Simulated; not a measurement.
Reactions of C₃H₄Cl₂F₂Si₂, SMILES `C[SiH](Cl)C#C[Si](F)(F)Cl`.

Calculated with an electronic-structure code (gas phase, PBE0-D4/def2-TZVP geometries, no zero-point term in ΔE). CBS: MP2 limit from def2 TZ/QZ plus the TZ coupled-cluster correction, frozen cores. This one scheme is used for every species. DFT in def2-TZVPP. Elements past krypton have def2 core potentials. For Ge, I outer-core shells are correlated without core-valence functions, which leaves a few kJ/mol of doubt a bond. Scalar relativity is left out up to krypton. One conformer a species, not always the lowest.

```json
{"reaction": "`C[SiH](Cl)C#C[Si](F)(F)Cl` + HI → `F[Si](F)(Cl)I` + `C#C[SiH](C)Cl`", "CCSD(T)/CBS(def2) (kJ/mol)": "-37"}
{"reaction": "`C[SiH](Cl)C#C[Si](F)(F)Cl` + `BO` → `OB[Si](F)(F)Cl` + `C#C[SiH](C)Cl`", "CCSD(T)/CBS(def2) (kJ/mol)": "58"}
{"reaction": "`C[SiH](Cl)C#C[Si](F)(F)Cl` + H₂ → `C#C[Si](F)(F)Cl` + `C[SiH2]Cl`", "CCSD(T)/CBS(def2) (kJ/mol)": "?"}
{"reaction": "`C[SiH](Cl)C#C[Si](F)(F)Cl` + HCl → `F[Si](F)(Cl)Cl` + `C#C[SiH](C)Cl`", "CCSD(T)/CBS(def2) (kJ/mol)": "-55"}
{"reaction": "`C[SiH](Cl)C#C[Si](F)(F)Cl` + `C=N` → `C=N[SiH](C)Cl` + `C#C[Si](F)(F)Cl`", "CCSD(T)/CBS(def2) (kJ/mol)": "?"}
{"reaction": "`C[SiH](Cl)C#C[Si](F)(F)Cl` + `[NH2][GeH2][Cl]` → `F[Si](F)(Cl)[NH][GeH2][Cl]` + `C#C[SiH](C)Cl`", "CCSD(T)/CBS(def2) (kJ/mol)": "-44"}
```

Task: Fill in the missing values. (Best estimate.)

Result: the program gave: `C[SiH](Cl)C#C[Si](F)(F)Cl` + H₂ → `C#C[Si](F)(F)Cl` + `C[SiH2]Cl`: +20.5 kJ/mol; `C[SiH](Cl)C#C[Si](F)(F)Cl` + `C=N` → `C=N[SiH](C)Cl` + `C#C[Si](F)(F)Cl`: -15.9 kJ/mol.

Largest T1 diagnostic: 0.014, for `BO`.

Wall times of runs on species here (2 to 13 atoms): PBE0-D4/def2-TZVPP single point (15 runs), 0.05 to 10 s each on 2 to 4 threads, plus one NVIDIA H100 GPU for 2 of the runs; PBE0-D4/def2-TZVP vibrational analysis (13 runs), 0.15 s to 3 min each on 2 to 4 threads, plus one NVIDIA H100 GPU for 2 of the runs. They ran on AMD EPYC 7R13 or Arm Neoverse V2 (where recorded). Some hosts and some GPUs were shared with other jobs. The program was a development build.
